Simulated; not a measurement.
cis-ZrF2(amdMe)2 (C₈H₁₈F₂N₄Zr). The state is a singlet with charge 0. Geometry PBE-D4/def2-SVP.

Cartesian coordinates in Å:
```
Zr 0.1011 0.6611 1.4017
F 0.9843 2.2918 1.9969
F -0.6432 0.0383 3.0865
N 1.6530 0.3349 -0.2160
C 2.3483 1.0181 -1.2753
C 1.9791 -0.8921 0.2098
C 3.0304 -1.7445 -0.4531
N 1.2761 -1.2514 1.2947
C 1.3282 -2.5507 1.9145
H 3.4140 1.2396 -1.0256
H 1.8527 1.9890 -1.4739
H 2.3493 0.4474 -2.2349
H 4.0399 -1.3343 -0.2353
H 2.9095 -1.7292 -1.5552
H 2.9997 -2.7918 -0.1027
H 0.6770 -2.5433 2.8102
H 2.3520 -2.8314 2.2555
H 0.9647 -3.3704 1.2487
N -1.3654 1.8797 0.2595
C -1.6900 3.2627 0.0141
C -1.9904 0.8359 -0.3199
C -3.1591 0.9699 -1.2602
N -1.4646 -0.3282 0.0611
C -1.9558 -1.6129 -0.3611
H -1.5608 3.5581 -1.0545
H -1.0116 3.9006 0.6130
H -2.7343 3.5229 0.3063
H -3.1522 0.1691 -2.0242
H -3.1679 1.9528 -1.7662
H -4.1090 0.8746 -0.6922
H -1.2823 -2.4042 0.0226
H -1.9942 -1.7252 -1.4713
H -2.9785 -1.8368 0.0263
```

In the def2 sets Zr takes a core potential, while STO-3G treats all electrons; there is no spin–orbit coupling. Single mean-field runs in def2-TZVP are fitted with def2-universal-jkfit.

Task: Estimate the orbital energies around the gap (eV) with HF/STO-3G, r2SCAN-D4/def2-TZVP, PBE0-D4/def2-SVP, PBE0-D4/def2-TZVP, CAM-B3LYP-D4/def2-TZVP.

Result: 
```tsv
orbital	HF/STO-3G	r2SCAN-D4/def2-TZVP	PBE0-D4/def2-SVP	PBE0-D4/def2-TZVP	CAM-B3LYP-D4/def2-TZVP
HOMO−13	-11.51	-9.56	-10.81	-10.90	-12.47
HOMO−12	-11.48	-9.42	-10.75	-10.88	-12.38
HOMO−11	-11.34	-9.20	-10.52	-10.68	-12.28
HOMO−10	-11.12	-8.99	-10.27	-10.42	-12.00
HOMO−9	-11.01	-8.92	-10.22	-10.39	-11.97
HOMO−8	-10.64	-8.51	-9.79	-9.98	-11.56
HOMO−7	-10.40	-8.36	-9.46	-9.51	-10.98
HOMO−6	-9.91	-8.10	-9.17	-9.23	-10.66
HOMO−5	-9.62	-7.80	-8.90	-8.98	-10.41
HOMO−4	-9.26	-7.36	-8.43	-8.52	-9.93
HOMO−3	-9.13	-7.07	-8.19	-8.25	-9.67
HOMO−2	-8.72	-6.71	-7.80	-7.86	-9.24
HOMO−1	-6.23	-5.19	-6.06	-6.14	-7.44
HOMO	-6.16	-5.12	-5.99	-6.07	-7.36
LUMO	6.60	-1.61	-0.73	-0.87	0.26
LUMO+1	7.49	-0.98	-0.10	-0.25	0.80
LUMO+2	8.89	-0.29	0.55	0.19	0.89
LUMO+3	9.01	0.00	0.78	0.55	1.44
LUMO+4	9.58	0.17	0.89	0.66	1.64
LUMO+5	11.97	0.36	1.25	0.88	1.66
```

Cost: 5 timed runs behind this (inputs of 33 atoms) took 2.4 to 5.5 s of wall time each (median 3.7 s), on one NVIDIA H100 GPU, with 2 threads of AMD EPYC 7R13. Of these: PBE0-D4/def2-SVP single point, 3.1 s; CAM-B3LYP-D4/def2-TZVP single point, 3.7 s; PBE0-D4/def2-TZVP single point, 5.5 s; r2SCAN-D4/def2-TZVP single point, 5.5 s. Launch command: `dft run in.yaml --threads 2 --pin off --events-out ev --progress --plain --max-ram 22528MiB --backend cuda --devices 0, --max-vram 18GiB`. This isn't a like-for-like benchmark. The hosts and some GPUs were shared, so the times are rough. The program was a development build.
